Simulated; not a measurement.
Species: Pb4+. Configuration: [Xe] 4f14 5d10. All-electron calculation, scalar-relativistic Kohn-Sham, BLYP, spin-polarised, spherical densities, finite nucleus; Fermi nuclear charge, rms radius 5.5012 fm. Program: a radial shooting solver on a logarithmic mesh with Libxc functionals.

Unscreened Slater integrals over Kohn-Sham orbitals (eV). They are taken over the spin-up orbitals.

F0(5d,5d): 19.447
F2(5d,5d): 10.218
F4(5d,5d): 6.8381
F0(5d,5p): 21.687
F2(5d,5p): 10.992
G1(5d,5p): 13.404
G3(5d,5p): 8.3518
F0(5d,4f): 24.987
F2(5d,4f): 6.0791
F4(5d,4f): 2.8560
G1(5d,4f): 1.8468
G3(5d,4f): 1.8222
G5(5d,4f): 1.4831
F0(5d,5s): 22.589
G2(5d,5s): 8.9793
F0(5p,5p): 25.111
F2(5p,5p): 13.552
F0(5p,4f): 30.986
F2(5p,4f): 9.5729
G2(5p,4f): 3.3752
G4(5p,4f): 2.9364
F0(5p,5s): 26.665
G1(5p,5s): 17.780
F0(4f,4f): 54.700
F2(4f,4f): 27.499
F4(4f,4f): 17.587
F6(4f,4f): 12.753
F0(4f,5s): 34.528
G3(4f,5s): 4.4349
F0(5s,5s): 28.656

Cost: the calculation behind this took 0.35 s of wall time on one thread (processor not recorded).
